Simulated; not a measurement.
Reactions of `[SiH3]C1=C[SiH2]1`.

Computed with an electronic-structure code on PBE0-D4/def2-TZVP structures; ΔE is electronic, products minus reactants. CCSD(T)/CBS is the MP2 limit (def2-TZVPP, def2-QZVPP) plus CCSD(T) − MP2 in def2-TZVPP, frozen cores. This one scheme is used for every species. Elements past krypton have def2 core potentials. For I, Mg, Sb outer-core shells are correlated without core-valence functions, which leaves a few kJ/mol of doubt a bond. One conformer a species, not always the lowest. Close contacts that the SMILES don't draw, and that count in the energies: S···Al 2.56 Å in `[CH3][AlH][O]CS`.

Q: Order these by ΔE at CCSD(T)/CBS, lowest first. (Estimate.)
A. `[SiH3]C1=C[SiH2]1` + `CC1(Cl)C=C1` → `[SiH3]C1(Cl)C=C1` + `CC1=C[SiH2]1`
B. `[SiH3]C1=C[SiH2]1` + `OBCO` → `OCBO[SiH3]` + `C1=C[SiH2]1`
C. `[SiH3]C1=C[SiH2]1` + `[NH2][SbH2]` → `[SiH3][NH][SbH2]` + `C1=C[SiH2]1`
D. `[SiH3]C1=C[SiH2]1` + `[CH3][AlH][O]CS` → `[CH3][AlH][O]C[SiH3]` + `SC1=C[SiH2]1`
E. `[SiH3]C1=C[SiH2]1` + `[NH2][Mg][OH]` → `[NH2][Mg][O][SiH3]` + `C1=C[SiH2]1`
F. `[SiH3]C1=C[SiH2]1` + HI → `IC1=C[SiH2]1` + SiH₄
G. `[SiH3]C1=C[SiH2]1` + HCl → `ClC1=C[SiH2]1` + SiH₄
H. `[SiH3]C1=C[SiH2]1` + `C=C[SiH](C)O` → `C=C[SiH](C)O[SiH3]` + `C1=C[SiH2]1`

A: E (-25.0 kcal/mol), H (-21.0 kcal/mol), B (-13.0 kcal/mol), C (-9.0 kcal/mol), A (+4.5 kcal/mol), D (+8.6 kcal/mol), F (+10.7 kcal/mol), G (+17.1 kcal/mol).

Largest T1 diagnostic: 0.014, for `SC1=C[SiH2]1`.

Wall-clock times of runs on species here (2 to 16 atoms): CCSD(T)/def2-QZVPP single point (3 runs), 0.95 to 12 s each on 2 threads; PBE0-D4/def2-TZVP vibrational analysis (18 runs), 1.5 s to 7.6 min each on 2 to 4 threads, plus one NVIDIA H100 GPU for one of the runs. They ran on various AMD EPYC, Arm Neoverse and Intel Xeon processors (where recorded). Some hosts and some GPUs were shared, so the times are rough. The program was a development build.
